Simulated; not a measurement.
Values are calculated unless marked as measured or tabulated.
Correlation energies from several functionals, in hartree. Species: Ne3+ [He] 2s2 2p3; Te+ [Kr] 4d10 5s2 5p3. Code: a radial shooting solver on a logarithmic mesh with Libxc functionals. Model: non-relativistic Kohn-Sham, PBE, spin-polarised, spherical densities, point nucleus. Every spin shell is full or empty, so the densities are truly spherical. Functionals are evaluated on that one density, not self-consistently.

functional      Ne3+      Te+
PW92        -0.51019  -4.8962
VWN5        -0.51313  -4.9180
PBE         -0.19919  -2.7346
PBEsol      -0.24118  -3.0943
LYP         -0.22702  -2.5816
TPSS        -0.20467  -2.7352
r2SCAN      -0.20269  -2.7478
B95         -0.23409  -3.3360
Tao-Mo      -0.17266  -2.6420

Timing: of two timed runs behind this, the shorter took 0.15 s of wall time and the longer 0.36 s, on one thread (processor not recorded).
